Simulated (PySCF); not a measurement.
In vacuum, no relativistic terms, one conformer, fast rotation and ring inversion assumed for equivalent nuclei. GIAO PBE0/pcSseg-1 shieldings; geometry from GFN2-xTB; PySCF 2.14.

Chemical shifts δ = σref − σ; 1H (σ = 31.72 ppm) and 13C (σ = 186.93 ppm) vs TMS, all at this level. Acid and N–H amide carbonyl carbons lie up to 10 ppm further downfield in solution (hydrogen bonding). Shifts are as computed. Against solution values, carbons near 30 ppm lie about +3 ppm off and those near 130 ppm about +5 ppm; carbons on Cl a further +6 ppm. Of 1211 compounds with measured shifts, 218 miss one by over three times the rms of a fit or turn the order of signals round; such compounds aren't used in these exercises. Carbons bonded to Cl come out too deshielded. OH and NH positions are gas-phase values without hydrogen bonding to other molecules.

Problem. Order these molecules by the shift of their most shielded carbon, lowest δ first.
A. CC1=C[C@@](C)(C(=O)O)C1
B. C#CCC#C
C. CC(C)(C)CC(=O)Cl

Solution. B (11.3 ppm, propargylic sp3 CH2), A (20.0 ppm, allylic methyl carbon), C (29.5 ppm, methyl carbon).

Problem. Order these molecules by the shift of their most deshielded carbon-bound hydrogen, lowest δ first.
A. C#CCC#C
B. CC(C)(C)CC(=O)Cl
C. CC1=C[C@@](C)(C(=O)O)C1
D. Cc1nncn1C(C)(C)C

Solution. B (2.81 ppm, hydrogen on an sp3 CH2 α to a carbonyl), A (3.27 ppm, hydrogen on a propargylic sp3 CH2), C (6.16 ppm, hydrogen on an alkene CH), D (7.76 ppm, hydrogen on an aromatic CH between two ring heteroatoms).

Problem. How many 13C and 1H signals does each give (equivalence by symmetry and fast rotation, but not about amide C–N or C=N bonds)? `Cc1nncn1C(C)(C)C`, `Cc1[nH]nnc1C(C)(C)C`, `CC1=C[C@@](C)(C(=O)O)C1`, `C#CCC#C`, `CC(C)(C)CC(=O)Cl`

Solution. Cc1nncn1C(C)(C)C: 5 C, 3 H; Cc1[nH]nnc1C(C)(C)C: 5 C, 3 H; CC1=C[C@@](C)(C(=O)O)C1: 7 C, 6 H; C#CCC#C: 3 C, 2 H; CC(C)(C)CC(=O)Cl: 4 C, 2 H.

Time and hardware: 5 timed runs behind this (PBE0/pcSseg-1 NMR shielding; inputs of 9 to 23 atoms) took 6.9 s to 2 min of wall time each (median 52 s), on one thread of Arm Neoverse V1 (where recorded). Some hosts were shared, so the times are rough.
